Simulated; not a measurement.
Species: Lr+. Configuration: [Rn] 5f14 7s1 7p1 (not the ground configuration).

Calculated with a radial shooting solver on a logarithmic mesh with Libxc functionals: scalar-relativistic Kohn-Sham, PBE, spin-polarised, spherical densities, finite nucleus; open shells are filled with parallel spins first (spin-orbit coupling, left out, can overturn this in heavy ions); Fermi nuclear charge, rms radius 5.95 fm (estimated from 0.836 A^(1/3) + 0.57 fm).

Energy parts (eV):
total: -1020199.85
kinetic: 1268156.89
electron-nucleus: -2644820.09
Hartree: 372293.52
exchange-correlation: -15830.16

Orbitals (lengths in bohr, moments of r in powers of bohr; <r^-3> diverges for s and p1/2; r(90%) holds 90 % of the orbital's charge):
orbital  occ.  eigenvalue (eV)  r(90%)      <r>       <r^4>  <r^-3>
1s up       1        -153757.6  0.0215  0.01143   1.044e-07       -
1s down     1        -153757.6  0.0215  0.01143   1.044e-07       -
2s up       1        -30093.51  0.0753  0.04790  0.00001344       -
2s down     1        -30093.50  0.0753  0.04790  0.00001344       -
2p up       3        -23839.76  0.0761  0.04633  0.00001403   78120
2p down     3        -23839.75  0.0761  0.04633  0.00001403   78120
3s up       1        -7868.919   0.183   0.1241   0.0004733       -
3s down     1        -7868.914   0.183   0.1241   0.0004733       -
3p up       3        -6175.619   0.196   0.1312   0.0006258   19830
3p down     3        -6175.615   0.196   0.1312   0.0006258   19830
3d up       5        -4957.298   0.186   0.1201   0.0004930    1956
3d down     5        -4957.293   0.186   0.1201   0.0004930    1956
4s up       1        -2137.820   0.380   0.2658    0.009060       -
4s down     1        -2137.810   0.380   0.2658    0.009060       -
4p up       3        -1587.491   0.420   0.2917     0.01350    5529
4p down     3        -1587.479   0.420   0.2917     0.01350    5529
4d up       5        -1123.083   0.444   0.3012     0.01650   507.7
4d down     5        -1123.070   0.444   0.3012     0.01650   507.7
4f up       7        -662.6218   0.443   0.2897     0.01619   117.9
4f down     7        -662.6109   0.443   0.2897     0.01619   117.9
5s up       1        -507.2819   0.754   0.5354      0.1430       -
5s down     1        -507.2689   0.754   0.5354      0.1430       -
5p up       3        -329.2189   0.866   0.6104      0.2481    1463
5p down     3        -329.2074   0.866   0.6104      0.2481    1463
5d up       5        -167.9138    1.02   0.7020      0.4693   113.7
5d down     5        -167.8928    1.02   0.7020      0.4690   113.8
5f up       7         -21.6281    1.57   0.9892       3.023   14.73
5f down     7         -21.5467    1.56   0.9854       2.906   14.79
6s up       1         -80.5476    1.67    1.173       3.407       -
6s down     1         -80.4481    1.67    1.172       3.387       -
6p up       3         -39.6716    2.18    1.501       9.816   218.0
6p down     3         -39.4376    2.16    1.494       9.548   220.0
7s up       1         -13.0572    4.51    3.133       178.0       -
7s down     0         -11.7921    4.37    3.049       158.1       -
7p up       1          -7.2642    6.18    4.280       624.8   21.17

The highest occupied level is 7p up at -7.264 eV. The configuration is held as typed, so some empty levels lie below it. The electron density at the nucleus is 1.782e+07 e/bohr^3 (large components only).

Cost: the calculation behind this needed 0.48 s of wall time on one thread (processor not recorded).
